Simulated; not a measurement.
Consider the ligand exchange at a Ge–O bond: `O[SiH](F)[O][GeH3]` + `CN[SiH2]F` → `C[N]([GeH3])[SiH2]F` + `O[SiH](O)F`.

Program: an electronic-structure code. Geometries: PBE0-D4/def2-TZVP. ΔE: electronic, gas phase. CBS: MP2 limit from def2 TZ/QZ plus the TZ coupled-cluster correction, frozen cores. This one scheme is used for every species. DFT in def2-TZVPP. B3LYP here is the variant with VWN-RPA as its local correlation; programs differ in this. For Ge outer-core shells are correlated without core-valence functions, which leaves a few kJ/mol of doubt a bond. Scalar relativity is left out up to krypton. One conformer a species, not always the lowest.

Is it downhill or uphill in electronic energy at CCSD(T)/CBS, and by how much? (An estimate is asked.)

The calculation gave: Uphill: ΔE = +29.4 kJ/mol.

What do these levels give: r2SCAN0-D4, B3LYP, LC-ωPBE, RPA@PBE/def2-TZVPP, CCSD(T)/def2-SVP, HF/CBS(def2)? (An estimate is asked.)

Computed: r2SCAN0-D4 34.3, B3LYP 41.4, LC-ωPBE 35.6, RPA@PBE/def2-TZVPP 30.2, CCSD(T)/def2-SVP 35.0, HF/CBS(def2) 54.1 kJ/mol.

Largest T1 diagnostic among the species: 0.012.

The D4 term adds −5.1 kJ/mol with B3LYP and −2.7 kJ/mol with PBE0; it sums over pairs of atoms, weighted by their polarisabilities, and B3LYP, whose exchange is more repulsive, gets the larger term. Leaving LDA and LC-ωPBE aside and taking each functional with its dispersion term where it has one, the values, not all of them listed here, spread over 12.6 kJ/mol, from revPBE-D4 to BHLYP-D4. LDA lies −8.0 kJ/mol from PBE without D4.

Wall-clock times of runs on species here (7 to 13 atoms): revPBE-D4/def2-TZVPP single point (4 runs), 1.1 to 9.5 s each on 2 to 4 threads, plus one NVIDIA H100 GPU for one of the runs; PBE0-D4/def2-TZVP vibrational analysis (4 runs), 54 s to 3.2 min each on 2 to 4 threads, plus one NVIDIA H100 GPU for one of the runs. They ran on AMD EPYC 7R13 or Intel Xeon Platinum 8581C (where recorded). Some hosts and some GPUs were shared with other jobs. The program was a development build.
